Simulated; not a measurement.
Calculated with an electronic-structure code (gas phase, PBE0-D4/def2-TZVP geometries, no zero-point term in ΔE). CBS: MP2 limit from def2 TZ/QZ plus the TZ coupled-cluster correction, frozen cores. DFT in def2-TZVPP. def2 core potentials past Kr. For Ga, Sn outer-core shells are correlated without core-valence functions, which leaves a few kJ/mol of doubt a bond. Scalar relativity is left out up to krypton. One conformer a species, not always the lowest.

Reaction (redistribution): `[OH][SnH]([Cl])[Cl]` + `C#[C][GaH][Cl]` → `C#[C][SnH]([Cl])[Cl]` + `[OH][GaH][Cl]`

| species | revPBE energy (Eh) |
| --- | --- |
| `[OH][SnH]([Cl])[Cl]` | -1211.14701 |
| `C#[C][GaH][Cl]` | -2462.25030 |
| `C#[C][SnH]([Cl])[Cl]` | -1212.03938 |
| `[OH][GaH][Cl]` | -2461.36214 |

**Question.** Work out ΔE.

**Answer.** ΔE = (-1212.03938) + (-2461.36214) − (-1211.14701) − (-2462.25030) = -0.00421 Eh = -2.6 kcal/mol. CCSD(T)/CBS gives -3.7 kcal/mol.

Largest T1 diagnostic among the species: 0.013.

From BLYP to BHLYP (50 % exact exchange), in def2-TZVPP and without D4, ΔE moves by −0.9 kcal/mol. In def2-TZVPP, CCSD(T) changes the Hartree–Fock value by −1.2 kcal/mol (the triples alone add −0.0 kcal/mol) and MP2 changes it by −1.7 kcal/mol.

Wall times of runs on species here (5 to 7 atoms): PBE0-D4/def2-TZVPP single point (4 runs), 1.1 to 5.5 s each; PBE0-D4/def2-TZVP vibrational analysis (3 runs), 32 to 94 s each. They ran on 2 to 4 threads of Arm Neoverse V2 (where recorded). Some hosts were shared, and the program was a development build.
